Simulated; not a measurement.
Reactions of F$_{2}$GeH$_{5}$NSi (`F[SiH](F)[NH][GeH3]`).

Gas-phase electronic energies from the program, PBE0-D4/def2-TZVP geometries. CCSD(T)/CBS is the MP2 limit (def2-TZVPP, def2-QZVPP) plus CCSD(T) − MP2 in def2-TZVPP, frozen cores. This one scheme is used for every species. Double bonds are as drawn, so ΔE can hold a change between cis and trans. DFT in def2-TZVPP. B3LYP here is the variant with VWN-RPA as its local correlation; programs differ in this. Open shells (•) are unrestricted, without spin–orbit coupling. For As, Ge outer-core shells are correlated without core-valence functions, which leaves a few kJ/mol of doubt a bond. Scalar relativity is left out up to krypton. One conformer a species, not always the lowest.

| reaction | ωB97X-V (kJ/mol) | B2PLYP (kJ/mol) | B3LYP-D4 (kJ/mol) | r2SCAN-D4 (kJ/mol) |
| --- | --- | --- | --- | --- |
| `F[SiH](F)[NH][GeH3]` + `O[AsH2]` → `O[AsH][GeH3]` + `N[SiH](F)F` | -21 | -25 | -28 | -29 |
| `F[SiH](F)[NH][GeH3]` + `C=C[SiH2][GeH3]` → `C=C[SiH2][SiH](F)F` + `[GeH3][NH][GeH3]` | 110 | 113 | 113 | 117 |
| `F[SiH](F)[NH][GeH3]` → `[NH][GeH3]`• + `F[SiH]F`• | 517 | 502 | 494 | 487 |
| `F[SiH](F)[NH][GeH3]` + `CBS` → `CB[S][GeH3]` + `N[SiH](F)F` | -30 | -31 | -32 | -35 |
| `F[SiH](F)[NH][GeH3]` → `F[Si]F` + `[NH2][GeH3]` | 238 | 223 | 223 | 246 |
| `F[SiH](F)[NH][GeH3]` → `N[SiH](F)F` + `[GeH2]` | 185 | 170 | 162 | 189 |
| `F[SiH](F)[NH][GeH3]` + H₂O → `O[SiH](F)[NH][GeH3]` + H–F | 44 | 45 | 44 | 44 |
| `F[SiH](F)[NH][GeH3]` + `B/C(C)=C/F` → `C/[C]([GeH3])=C\F` + `BN[SiH](F)F` | -74 | -74 | -74 | -73 |
| `F[SiH](F)[NH][GeH3]` + `C=C[SiH3]` → `F[SiH](F)/C=C\[SiH3]` + `[NH2][GeH3]` | 89 | 92 | 88 | 87 |
| `F[SiH](F)[NH][GeH3]` → `[GeH3]`• + `[NH][SiH](F)F`• | 420 | 405 | 398 | 392 |

Question: Give the CCSD(T)/CBS values in the same order. (An estimate is asked.)

Answer: The calculation gave: -22, 115, 528, -31, 235, 180, 43, -78, 91, 429 kJ/mol.

Largest T1 diagnostic: 0.015, for `F[Si]F`.

Wall-clock times of runs on species here (2 to 12 atoms): PBE0-D4/def2-TZVPP single point (24 runs), 0.15 to 6 s each on 2 to 4 threads, plus one NVIDIA H100 GPU for 2 of the runs; PBE0-D4/def2-TZVP vibrational analysis (18 runs), 0.8 s to 2.2 min each on 2 to 4 threads, plus one NVIDIA H100 GPU for one of the runs. They ran on various AMD EPYC, Arm Neoverse and Intel Xeon processors (where recorded). Some hosts and some GPUs were shared, so the times are rough. The program was a development build.
